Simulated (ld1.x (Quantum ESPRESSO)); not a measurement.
# LDA (PZ) ultrasoft dataset for americium (Am), fully relativistic all-electron reference.

ld1.x (Quantum ESPRESSO) 7.5 was run on this input:

```
&input
   title='Am', zed=95., rel=2, dft='PZ', iswitch=3,
   config='[Rn] 5f7 6d0 7s0 7p0', rel_dist='average',
   nld=7, rlderiv=3.20, eminld=-7.0, emaxld=5.0, deld=0.02
 /
 &inputp
   pseudotype=3, tm=.true., lloc=-2, rcloc=1.50,
   nlcc=.true., new_core_ps=.true.,
   which_augfun='PSQ', rmatch_augfun=1.65,
   file_pseudopw='Am.UPF', file_wfcaegen='ae.wfc', file_wfcncgen='nc.wfc', file_beta='beta', file_chi='chi', file_wfcusgen='us.wfc'
 /
8
6S  1  0   2.00   0.00  1.85  2.25  0.0
7S  2  0   0.00   0.00  1.85  2.25  0.0
6P  2  1   6.00   0.00  2.60  2.90  0.0
7P  3  1   0.00   0.00  2.60  2.90  0.0
6D  3  2   0.00   0.00  2.15  2.95  0.0
6D  3  2   0.00   0.05  2.15  2.95  0.0
5F  4  3   7.00   0.00  1.65  1.95  0.0
5F  4  3   0.00  -0.70  1.65  1.95  0.0
 &test
   configts(1)='5f7 6s2 6p6 6d0 7s0 7p0'
 /
```

Command:

```bash
ld1.x < Am.in > Am.out
```

Resulting log (shortened: banner, matrices, multipoles, cross overlaps and the repeated all-electron block are left out):

```
[... start of the log left out ...]

     Wfc 7P LC norm =  0.99995839 SC norm =  0.00004128 missing  0.00000033

     Wfc 7P LC norm =  0.99996568 SC norm =  0.00003071 missing  0.00000360

     Wfc 6D LC norm =  0.99991776 SC norm =  0.00008217 missing  0.00000007

     Wfc 6D LC norm =  0.99992520 SC norm =  0.00007103 missing  0.00000377

     Wfc 5F LC norm =  0.99962887 SC norm =  0.00037113 missing  0.00000000

     Wfc 5F LC norm =  0.99964914 SC norm =  0.00035046 missing  0.00000040
      Wfc-us  6S rcutus= 2.273  Estimated cut-off energy=    10.86 Ry
      Wfc-us  7S rcutus= 2.273  Estimated cut-off energy=    21.96 Ry
      Wfc-us  6P rcutus= 2.919  Estimated cut-off energy=    10.47 Ry
      Wfc-us  6P rcutus= 2.919  Estimated cut-off energy=    10.15 Ry
      Wfc-us  7P rcutus= 2.919  Estimated cut-off energy=     8.09 Ry
      Wfc-us  7P rcutus= 2.919  Estimated cut-off energy=    19.01 Ry
      Wfc-us  6D rcutus= 2.919  Estimated cut-off energy=    13.53 Ry
      Wfc-us  6D rcutus= 2.919  Estimated cut-off energy=    13.45 Ry
      Wfc-us  6D rcutus= 2.919  Estimated cut-off energy=    20.22 Ry
      Wfc-us  6D rcutus= 2.919  Estimated cut-off energy=    18.84 Ry
      Wfc-us  5F rcutus= 1.956  Estimated cut-off energy=    41.75 Ry
      Wfc-us  5F rcutus= 1.956  Estimated cut-off energy=    41.64 Ry
      Wfc-us  5F rcutus= 1.956  Estimated cut-off energy=    51.04 Ry
      Wfc-us  5F rcutus= 1.956  Estimated cut-off energy=    47.65 Ry

     Q pseudized with Bessel functions
     Expected ecutrho=     212.6319 due to l1=  3   l2=  3

 %%%%%%%%%%%%%%%%%%%%%%%%%%%%%%%%%%%%%%%%%%%%%%%%%%%%%%%%%%%%%%%%%%%%%%%%%%%%%%
     Error in routine chargeps (1):
     negative rho
 %%%%%%%%%%%%%%%%%%%%%%%%%%%%%%%%%%%%%%%%%%%%%%%%%%%%%%%%%%%%%%%%%%%%%%%%%%%%%%

     stopping ...
```

The run stopped because the spherical valence density built from the smooth waves and the augmentation charge turned negative at some radius.

The run took about 0.26 s on one core of a shared server CPU.
